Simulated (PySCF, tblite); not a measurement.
Isomers of C4H9OPS, one GFN2-xTB conformer each. Single-point energies are computed at PBE0/pcSseg-1 (PySCF, gas phase, no added dispersion term), electronic only.

**Question.** Rank them by PBE0/pcSseg-1 energy, lowest first (kcal/mol).
A. `[O:1]=[PH:2]1[CH2:3][CH2:4][S:5][CH2:6][CH2:7]1` with O1–P2–C3–C4 178°, P2–C3–C4–S5 -65°, C3–C4–S5–C6 67°, C4–S5–C6–C7 -67°
B. `[CH3:1][C:2](=[O:3])[CH2:4][P@H:5]([CH3:6])=[S:7]` with C1–C2–C4–P5 -101°, C2–C4–P5–C6 -69°
C. `[CH3:1][C:2](=[O:3])[P:4]([CH3:5])([CH3:6])=[S:7]` with C1–C2–P4–C5 172°
D. `[CH2:1]=[CH:2][P@H:3](=[O:4])[CH2:5][S:6][CH3:7]` with C1–C2–P3–O4 3°, C2–P3–C5–S6 -163°, P3–C5–S6–C7 -78°
E. `[S:1]=[PH:2]1[CH2:3][CH2:4][O:5][CH2:6][CH2:7]1` with S1–P2–C3–C4 173°, P2–C3–C4–O5 -58°, C3–C4–O5–C6 70°, C4–O5–C6–C7 -70°

**Answer.** C (0.0), B (2.7), A (6.1), E (9.3), D (30.7).

As drawn, the lowest has a C=O bond, which the highest lacks; the highest has a P=O bond and a C=C bond outside aromatic rings, which the lowest lacks. GFN2-xTB itself gives, in the same order: 27.2, 24.2, 0.0, 17.4, 33.2. GFN2-xTB puts O=[PH]1CCSCC1 lowest instead; measured from each level's own lowest isomer, the values differ by up to 27.2 kcal/mol (CC(=O)P(C)(C)=S: 27.2 against 0.0).

**Question.** Which frontier levels, dipoles and rotational constants go with these structures?

**Answer.** 
```json
{"SMILES": "CC(=O)P(C)(C)=S", "HOMO (eV, PBE0/pcSseg-1)": "-6.46", "LUMO (eV)": "-1.49", "dipole (D)": "4.19", "A, B, C (MHz)": "2058, 1467, 1305"}
{"SMILES": "CC(=O)C[P@H](C)=S", "HOMO (eV, PBE0/pcSseg-1)": "-6.70", "LUMO (eV)": "-1.23", "dipole (D)": "2.95", "A, B, C (MHz)": "3334, 1025, 853.8"}
{"SMILES": "O=[PH]1CCSCC1", "HOMO (eV, PBE0/pcSseg-1)": "-6.89", "LUMO (eV)": "0.66", "dipole (D)": "3.33", "A, B, C (MHz)": "3413, 1385, 1076"}
{"SMILES": "S=[PH]1CCOCC1", "HOMO (eV, PBE0/pcSseg-1)": "-6.59", "LUMO (eV)": "0.48", "dipole (D)": "4.06", "A, B, C (MHz)": "4010, 1177, 976.7"}
{"SMILES": "C=C[P@H](=O)CSC", "HOMO (eV, PBE0/pcSseg-1)": "-6.48", "LUMO (eV)": "-0.91", "dipole (D)": "2.98", "A, B, C (MHz)": "4343, 958.9, 854.9"}
```

**Question.** What happens when harmonic zero-point energies from GFN2-xTB frequencies are added?

**Answer.** 
```tsv
SMILES	ZPE (kcal/mol)	electronic (kcal/mol)	with ZPE (kcal/mol)
CC(=O)P(C)(C)=S	75.7	0.0	0.0
CC(=O)C[P@H](C)=S	75.7	2.7	2.7
O=[PH]1CCSCC1	77.9	6.1	8.4
S=[PH]1CCOCC1	78.4	9.3	12.1
C=C[P@H](=O)CSC	75.3	30.7	30.4
```

The zero-point energies span 3.1 kcal/mol. The order is unchanged.

Timing: 5 of the runs behind this (PBE0/pcSseg-1 NMR shielding; inputs of 16 atoms) took 40 to 74 s of wall time each (median 72 s), on one thread (processor not recorded).
